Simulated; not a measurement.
Reactions of `CO[SiH]1C=N1`.

Computed with an electronic-structure code on PBE0-D4/def2-TZVP structures; ΔE is electronic, products minus reactants. CCSD(T)/CBS adds triple-zeta CCSD(T) − MP2 to the extrapolated MP2 energy (def2 sets, frozen cores). This one scheme is used for every species. Functionals use def2-TZVPP. B3LYP here is the variant with VWN-RPA as its local correlation; programs differ in this. Elements past krypton have def2 core potentials. For Br, In, Y outer-core shells are correlated without core-valence functions, which leaves a few kJ/mol of doubt a bond. Scalar relativity is left out up to krypton. Each species was taken in one conformer, which may not be the lowest. Close contacts that the SMILES don't draw, and that count in the energies: Br···In 3.07 Å in `[CH3][InH][CH2]Br`.

```tsv
reaction	MP2/CBS(def2) (eV)	B3LYP-D4 (eV)
`CO[SiH]1C=N1` + `BNCC` → `BN(C)CC` + `O[SiH]1C=N1`	-0.41	-0.27
`CO[SiH]1C=N1` + SiH₄ → `[SiH3][SiH]1C=N1` + CH₃OH	0.99	0.93
`CO[SiH]1C=N1` + `[CH3][InH][CH2]Br` → `BrC[SiH]1C=N1` + `C[O][InH][CH3]`	0.50	0.42
`CO[SiH]1C=N1` + `[NH2][Y]([NH2])[OH]` → `C[O][Y]([NH2])[NH2]` + `O[SiH]1C=N1`	-0.07	-0.07
```

Task: Give the CCSD(T)/CBS values in the same order. (Best estimate.)

Result: the program gave: -0.36, 0.92, 0.48, -0.07 eV.

Largest T1 diagnostic: 0.017, for `[SiH3][SiH]1C=N1`.

Wall-clock times of runs on species here (5 to 15 atoms): PBE0-D4/def2-TZVPP single point (12 runs), 0.45 to 10 s each; PBE0-D4/def2-TZVP vibrational analysis (9 runs), 9 s to 17 min each. They ran on 2 to 4 threads of various AMD EPYC, Arm Neoverse and Intel Xeon processors (where recorded). Some hosts were shared, and the program was a development build.
